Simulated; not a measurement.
Values are calculated unless marked as measured or tabulated.
Question: These are the eigenvalues of the occupied orbitals of an atom or ion with whole-number occupations (hartree). Level of theory: scalar-relativistic Kohn-Sham, PBE, spin-polarised, spherical densities, finite nucleus; Fermi nuclear charge, rms radius of each element as measured or else 0.836 A^(1/3) + 0.57 fm (a radial shooting solver on a logarithmic mesh with Libxc functionals).

1s up: -5510.189
1s down: -5510.189
2s up: -1073.610
2s down: -1073.609
2p up: -854.7145
2p down: -854.7143
3s up: -279.6238
3s down: -279.6238
3p down: -220.2394
3p up: -220.2394
3d up: -176.7415
3d down: -176.7415
4s up: -75.26090
4s down: -75.26074
4p up: -55.95043
4p down: -55.95022
4d up: -39.37057
4d down: -39.37034
4f up: -22.82034
4f down: -22.82019
5s down: -17.41092
5s up: -17.41092
5p down: -11.18302
5p up: -11.18294
5d up: -5.45566
5d down: -5.45555
6s up: -2.41074
6s down: -2.40869
6p up: -1.01515
6p down: -1.00898
5f up: -0.28447
5f down: -0.28235
7s up: -0.20853
7p up: -0.06900

Which element is it, and in what charge state? The configuration may be excited. Open shells, if any, are filled with parallel spins first.

Answer: Z = 102, nobelium, charge 0: No in [Rn] 5f14 7s1 7p1. The list shows which subshells hold electrons but not how many an open one holds; the 1s level, -5510.2 hartree, gives Z - s = 105.0 by -(Z - s)^2/2, which with screening and relativity narrows Z to a few neighbours, and the depths of the outer levels then fix element, charge and occupations together.

Cost: the run behind this took 0.43 s on one thread (processor not recorded).
